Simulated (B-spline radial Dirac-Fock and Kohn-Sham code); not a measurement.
## X-ray emission lines of Pa²⁺

System: Pa²⁺, 1s2 2s2 2p6 3s2 3p6 3d10 4s2 4p6 4d10 4f14 5s2 5p6 5d10 5f2 6s2 6p6 6d1.

Model: relaxed Dirac-Fock hole states (ΔSCF) with Breit and QED corrections and a finite nucleus. Program: an atomic code on a B-spline grid. A line energy is the difference of two single-hole energies; the list is a selection of electric-dipole transitions between resolved j subshells. Electron correlation is not included.

| line | energy (eV) | wavelength (Å) |
| --- | --- | --- |
| Kβ2' | 111581.6 | 0.11112 |
| Kβ2'' | 111364.5 | 0.11133 |
| Kβ1 | 108413.0 | 0.11436 |
| Kβ3 | 107582.6 | 0.11525 |
| Kα1 | 95863.1 | 0.12933 |
| Kα2 | 92280.5 | 0.13436 |
| Lγ4 | 20916.0 | 0.59277 |
| Lγ6 | 20212.7 | 0.61340 |
| Lγ3 | 20102.1 | 0.61677 |
| Lγ2 | 19885.0 | 0.62351 |
| Lγ1 | 19561.5 | 0.63382 |
| Lγ5 | 18921.4 | 0.65526 |
| Lβ3 | 16933.5 | 0.73218 |
| Lβ1 | 16702.8 | 0.74230 |
| Lβ5 | 16637.5 | 0.74521 |
| Lβ7 | 16417.9 | 0.75518 |
| Lβ4 | 16103.1 | 0.76994 |
| Lβ2 | 16018.9 | 0.77399 |
| Lβ15 | 15978.8 | 0.77593 |
| Lβ6 | 15338.7 | 0.80831 |
| Lη | 14941.0 | 0.82983 |
| Lα1 | 13287.3 | 0.93310 |
| Lα2 | 13120.1 | 0.94499 |
| Lℓ | 11358.4 | 1.0916 |
| Mγ | 3469.0 | 3.5741 |
| Mβ | 3242.8 | 3.8234 |
| Mα1 | 3085.6 | 4.0182 |
| Mα2 | 3075.6 | 4.0312 |
| Mζ1 | 2431.2 | 5.0998 |
| Mζ2 | 2381.2 | 5.2068 |

Values without a named source are computed, but for edge energies of neutral atoms, which are taken from tables.
